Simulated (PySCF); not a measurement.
**`O=[PH2]O` (H3O2P): gas-phase deprotonation enthalpies at several levels**

Non-hydrogen atoms are numbered in `[O:1]=[PH2:2][OH:3]`.

All levels share the PBE0-D3(BJ)/def2-SVP structures and the PBE0-D3(BJ)/def2-SVP thermal terms; only the single-point energies (PySCF) change. Values are gas-phase deprotonation enthalpies (298 K, kJ/mol).

At PBE0-D3(BJ)/ma-def2-TZVP:
```tsv
quantity	value
O3	1375
P2	1487
```

What does ωB97X-D3(BJ)/ma-def2-TZVP give?

O3: 1378 (change 3); P2: 1495 (change 8).

Note: structures of the anions come from def2-SVP, which lacks diffuse functions.

---

2,2-dichloroethanol: gas-phase deprotonation enthalpies at several levels

Structure: `OCC(Cl)Cl` (C2H4Cl2O). Atom numbers as in the mapped SMILES `[OH:1][CH2:2][CH:3]([Cl:4])[Cl:5]`.

All levels share the PBE0-D3(BJ)/def2-SVP structures and the PBE0-D3(BJ)/def2-SVP thermal terms; only the single-point energies (PySCF) change. Values are gas-phase deprotonation enthalpies (298 K, kJ/mol).

At ωB97X-D3(BJ)/def2-SVP (grid 2):
```tsv
quantity	value
O1	1576
C3	1614
```

Q: What does M06-2X/ma-def2-TZVP give?

A: O1: 1508 (change -67); C3: 1551 (change -63).

Caveats: structures of the anions come from def2-SVP, which lacks diffuse functions; def2-SVP is a small basis, whose errors can reach tens of kJ/mol; C2 is not listed: the run failed or kept an imaginary mode, or the ion rearranged or equalled another; def2-SVP has no diffuse functions and serves anions poorly.

Differences come from unrounded values, so a last digit can differ from that of the printed terms.

---

## How the method moves the gas-phase deprotonation enthalpies of `C=CP(C)(=S)C=C` (C5H9PS)

Non-hydrogen atoms are numbered in `[CH2:1]=[CH:2][P:3]([CH3:4])(=[S:5])[CH:6]=[CH2:7]`.

All levels share the GFN2-xTB structures and the GFN2-xTB thermal terms; only the single-point energies (PySCF) change. Values are gas-phase deprotonation enthalpies (298 K, kJ/mol).

At B97-2/6-31G:
```tsv
quantity	value
C2	1608
C4	1653
C1	1713
```

What does PBE0-D3(BJ)/ma-def2-SVP give?

C2: 1564 (change -44); C4: 1575 (change -78); C1: 1645 (change -69).

Known limits: 6-31G is a small basis, without polarisation functions, whose errors can reach tens of kJ/mol; one E/Z form of each vinyl-type anion was tried, and another may lie lower; 6-31G has no diffuse functions and serves anions poorly.

Differences come from unrounded values, so a last digit can differ from that of the printed terms.

Cost: 6 timed runs behind this (inputs of 6 to 16 atoms) took 10 s to 26 min of wall time each (median 2.2 min), on one thread of Intel Xeon at 2.5 GHz or Intel Xeon at 2.7 GHz. The hosts were shared with other jobs, which can slow a run.
